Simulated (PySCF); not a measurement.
Two-component Hartree-Fock for Pa⁶²⁺ (protactinium, charge +62)

Start: [Ar] 3d10 4s1; 4s1/2 filled at m_j = +1/2. Calculated with PySCF 2.14 in an uncontracted even-tempered set (16 s from 11 bohr⁻², ratio 2.8; 13 p from 15 bohr⁻², ratio 2.8; 8 d from 26 bohr⁻², ratio 2.8; 4 f from 57 bohr⁻², ratio 3): generalised Hartree-Fock with the X2C-1e Hamiltonian and a Gaussian nucleus; one run each with spin-orbit coupling (SO) switched off, then screened by Boettger's factors.

| spinor shell | electrons | ε, spin-free (eV) | ε, screened SO (eV) | weight of nominal j (screened SO) | rms radius, screened SO (bohr) |
| --- | --- | --- | --- | --- | --- |
| 1s1/2 | 2 | -117203.3 | -117134.5 | 1.000 | 0.0155 |
| 2s1/2 | 2 | -25081.2 | -25060.6 | 1.000 | 0.0627 |
| 2p1/2 | 2 | -21604.6 | -24290.1 | 1.000 | 0.0526 |
| 2p3/2 | 4 | -21604.6 | -20643.5 | 1.000 | 0.0620 |
| 3s1/2 | 2 | -9011.6 | -9005.9 | 1.000 | 0.158 |
| 3p1/2 | 2 | -8021.1 | -8670.4 | 1.000 | 0.150 |
| 3p3/2 | 4 | -8021.1 | -7783.0 | 1.000 | 0.167 |
| 3d3/2 | 4 | -7166.9 | -7276.3 | 1.000 | 0.144 |
| 3d5/2 | 6 | -7166.9 | -7092.7 | 1.000 | 0.148 |
| 4s1/2 | 1 | -4425.9 | -4424.6 | 1.000 | 0.325 |

| quantity | spin-free | screened SO |
| --- | --- | --- |
| E (hartree) | -23852.85699 | -23927.28828 |
| M_J | 1/2 | 1/2 |
| ⟨J²⟩ | 0.750 | 0.750 |
| ⟨L²⟩ | 0.000 | 0.160 |
| ⟨S²⟩ | 0.750 | 0.910 |

Each row is a mean over spinors that exchange with the open shell spreads, by up to 8.258 eV (3s1/2).

Breit and QED terms are absent; they matter most for the inner s and p1/2 levels.

Densities and radii are taken from the X2C orbitals without a picture-change correction, which distorts them close to the nucleus.

Without spin-orbit coupling the j labels of p, d and f shells carry no meaning; the spin-free column gives the mean over the occupied spinors of each nl shell.
